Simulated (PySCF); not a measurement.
The PySCF input:
```python
from pyscf import gto, scf, cc

mol = gto.M(
    atom='''
N    -1.07509974    0.20433876    0.11666389
C     0.21158204    0.22817973   -0.04331831
O     1.10820948   -0.55611055   -0.09405105
H    -1.54880391   -0.69423290    0.24305677
H    -1.66441500    1.03134451    0.12637816
H     0.60374895    1.31232308   -0.17376392
''',
    basis='3-21g',
    charge=1,
    spin=1,
    verbose=3,
    cart=True,
)

mf = scf.UHF(mol)
mf.kernel()

mycc = cc.CCSD(mf)
mycc.kernel()
et = mycc.ccsd_t()
print('E(CCSD(T)) = %.10f' % (mycc.e_tot + et))
mf.analyze()
```

Q: What does this run give for the nuclear repulsion energy, total energy, SCF-reference <S^2>, number of basis functions, coupled-cluster correlation energy (without the perturbative part), MP2 correlation energy?

A: 
| Quantity | Value |
|---|---|
| nuclear repulsion energy | 71.9630 Eh |
| total energy | -167.980868 Ha |
| SCF-reference <S^2> | 0.766 |
| number of basis functions | 33 |
| coupled-cluster correlation energy (without the perturbative part) | -0.3096 Eh |
| MP2 correlation energy | -0.2857 Eh |

These values belong to the state on which the SCF converged, which isn't shown to be the lowest.
